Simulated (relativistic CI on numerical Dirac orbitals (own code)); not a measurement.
Mt³⁵⁺: computed level list

Method of calculation: Dirac-Coulomb-Breit CI, KLI orbitals optimised for each configuration, model QED, unscaled Slater integrals (own radial code, finite nucleus).

Configuration list (outside the closed core [Kr] 4d10 4f14): 5s2 5p6 5d6, 5s2 5p6 5d5 5f, 5s2 5p5 5d7, 5s2 5p6 5d5 5g, 5s2 5p6 5d5 6s, 5s2 5p5 5d6 5f, 5s 5p6 5d7, 5s2 5p6 5d4 5f 6s, 5s2 5p6 5d5 6p, 5s2 5p5 5d6 5g, 5s 5p6 5d6 5f, 5s2 5p6 5d4 6s 6p, 5s2 5p6 5d5 7s, 5s 5p6 5d6 6s, 5p6 5d7 6p, 5s2 5p6 5d4 6s2, 5s2 5p6 5d3 5f 6s2, 5s2 5p6 5d3 5g 6s2, 5s2 5p5 5d4 5f 6s2, 5p6 5d8, 5p5 5d9, 5p5 5d8 5f. Double excitations out of closed p, d and f shells are left out; levels of such configurations are missing from the list, as are those of other unlisted configurations, and high levels can miss mixing partners. These lack a partner that the ground configuration has and come out too high: 5s2 5p5 5d6 5g.

The lowest level is 5s2 5p6 5d6 3F_4, with 41 % of that term; Hund's rules for 5s2 5p6 5d6 give 5D with J = 4, of which the calculation keeps J, while another term leads.

```tsv
No.	Configuration	Term	J	E (eV)	%	Next component (%)	Lifetime (s)
1	5s2 5p6 5d6	3F	4	0.000	41	27 5D	
2	5s2 5p6 5d6	3P	2	2.580	37	22 3D	1.13e+02
3	5s2 5p6 5d6	3P	0	9.384	57	30 1S	2.35e-01
4	5s2 5p6 5d6	5D	3	29.845	57	26 3F	2.87e-06
5	5s2 5p6 5d6	5D	4	30.144	46	22 3H	3.21e-06
6	5s2 5p6 5d6	5D	1	31.630	43	30 3P	2.48e-06
7	5s2 5p6 5d6	3G	5	32.840	61	38 3H	1.42e-05
8	5s2 5p6 5d6	3H	6	32.982	64	36 1I	1.15e-02
9	5s2 5p6 5d6	3F	2	35.257	47	24 3P	4.95e-06
10	5s2 5p6 5d6	3D	3	35.751	32	26 3G	7.85e-06
11	5s2 5p6 5d6	3P	0	38.259	59	35 1S	1.53e-04
12	5s2 5p6 5d6	3P	1	40.156	71	22 3D	6.60e-06
13	5s2 5p6 5d6	1G	4	40.529	47	24 3F	1.07e-04
14	5s2 5p6 5d6	3D	2	40.750	27	25 1D	2.57e-05
15	5s2 5p6 5d6	3F	3	40.857	58	35 1F	1.09e-05
16	5s2 5p6 5d6	5D	2	61.877	65	23 3P	1.34e-06
17	5s2 5p6 5d6	5D	0	62.923	65	33 1S	1.21e-06
18	5s2 5p6 5d6	3H	4	63.913	41	35 3F	1.70e-06
19	5s2 5p6 5d6	5D	3	64.627	34	20 3D	1.80e-06
20	5s2 5p6 5d6	3H	5	65.311	61	38 3G	2.91e-06
21	5s2 5p6 5d6	1I	6	66.543	64	36 3H	4.90e-06
22	5s2 5p6 5d6	3F	3	67.463	43	36 3G	2.61e-06
23	5s2 5p6 5d6	3D	1	67.813	51	39 3P	2.12e-06
24	5s2 5p6 5d6	1G	4	68.866	49	37 3G	3.44e-06
25	5s2 5p6 5d6	3F	2	69.270	35	30 3P	3.06e-06
26	5s2 5p6 5d6	3F	2	73.497	63	23 3P	1.90e-06
27	5s2 5p6 5d6	3F	4	74.583	62	33 1G	3.09e-06
28	5s2 5p6 5d6	1D	2	80.052	74	10 3P	3.45e-06
29	5s2 5p6 5d6	1S	0	86.222	78	20 3P	2.46e-06
30	5s2 5p6 5d6	3P	1	96.584	59	41 5D	8.24e-07
31	5s2 5p6 5d6	1G	4	100.668	35	24 3F	1.22e-06
32	5s2 5p6 5d6	3P	2	102.361	28	26 1D	1.27e-06
33	5s2 5p6 5d6	3F	3	102.916	37	23 1F	1.34e-06
34	5s2 5p6 5d6	3P	0	133.603	61	24 1S	6.63e-07
35	5s2 5p5 5d7	5G°	6	187.150	60	33 3H°	1.02e-10
36	5s2 5p5 5d7	3G°	5	189.167	42	33 5F°	3.54e-11
37	5s2 5p5 5d7	3D°	3	189.574	45	16 3F°	5.38e-11
38	5s2 5p5 5d7	3P°	0	189.820	58	34 1S°	1.02e-10
39	5s2 5p6 5d5 5f	3G°	4	190.839	14	13 3H°	9.61e-11
40	5s2 5p6 5d5 5f	3F°	3	192.352	15	14 3G°	1.37e-10
41	5s2 5p5 5d7	3P°	2	192.420	25	20 3D°	2.70e-11
42	5s2 5p6 5d5 5f	5D°	1	194.394	19	19 3D°	5.31e-11
43	5s2 5p6 5d5 5f	3F°	2	194.573	25	15 3D°	2.09e-10
44	5s2 5p5 5d7	3F°	4	194.892	39	19 5D°	4.67e-11
45	5s2 5p6 5d5 5f	3H°	5	196.043	18	17 3G°	2.18e-10
46	5s2 5p5 5d7	3P°	2	197.023	31	26 1D°	5.29e-11
47	5s2 5p6 5d5 5f	3P°	0	197.169	41	40 5D°	1.85e-09
48	5s2 5p5 5d7	3F°	4	198.855	30	15 5D°	1.38e-11
49	5s2 5p5 5d7	3D°	3	201.725	43	11 3F°	1.24e-11
50	5s2 5p5 5d7	3D°	3	202.771	28	11 3F°	3.77e-12
51	5s2 5p6 5d5 5f	5G°	6	204.109	28	27 3H°	6.50e-09
52	5s2 5p5 5d7	3D°	1	205.355	23	22 1P°	1.02e-11
53	5s2 5p5 5d7	3P°	1	206.083	17	16 5s2 5p6 5d5 5f 5D°	3.57e-12
54	5s2 5p6 5d5 5f	3F°	4	206.219	18	15 5F°	3.68e-12
55	5s2 5p6 5d5 5f	3G°	5	210.158	18	16 3H°	2.96e-12
56	5s2 5p6 5d5 5f	3D°	2	210.219	19	16 5D°	3.55e-12
57	5s2 5p6 5d5 5f	3G°	3	210.896	19	17 3F°	3.31e-12
58	5s2 5p6 5d5 5f	3D°	1	216.830	31	21 5F°	3.24e-12
59	5s2 5p5 5d7	5G°	5	218.957	57	15 5F°	5.38e-11
60	5s2 5p6 5d5 5f	5F°	4	219.920	13	13 5s2 5p5 5d7 5F°	8.24e-11
61	5s2 5p6 5d5 5f	7F°	3	220.221	16	13 3G°	1.03e-10
62	5s2 5p5 5d7	3D°	2	220.401	20	16 5D°	2.81e-11
63	5s2 5p5 5d7	3H°	6	220.726	44	24 5G°	6.68e-11
64	5s2 5p6 5d5 5f	3P°	0	220.840	27	23 5D°	6.48e-11
65	5s2 5p5 5d7	5D°	4	221.159	21	18 5F°	5.48e-11
66	5s2 5p5 5d7	3P°	1	221.900	22	14 5s2 5p6 5d5 5f 7F°	4.20e-11
67	5s2 5p5 5d7	3D°	3	221.974	20	17 3G°	3.73e-11
68	5s2 5p5 5d7	3D°	2	222.130	18	10 1D°	5.42e-11
69	5s2 5p6 5d5 5f	3H°	5	222.381	17	16 5I°	9.78e-11
70	5s2 5p5 5d7	3P°	1	222.819	25	16 5s2 5p6 5d5 5f 3D°	3.54e-11
```

Energies count from the lowest computed level; ° marks odd parity; lifetimes are radiative, by E1, M1, E2, M2, E3 decay to levels of this space only.

The mean weight of the leading LS term, summed over parents, in these 70 levels is 39 %, and that of the leading jj configuration (from the same eigenvectors) 85 %, so jj coupling describes them better and the LS labels are nominal.

At this charge energies of transitions that change n are usually good to better than 1 %, and those within a shell (Δn = 0) to a few per cent. Terms inside the open d or f shell come out 10 to 20 % too wide with unscaled integrals.

LS names give the leading component of a level, which can be under half, so a name can repeat, a term be missing and a line seem to break the LS rules.

Cost: the run behind this took 29 s of wall time on one thread of Arm Neoverse N1. The host was shared with other jobs, which can slow a run.
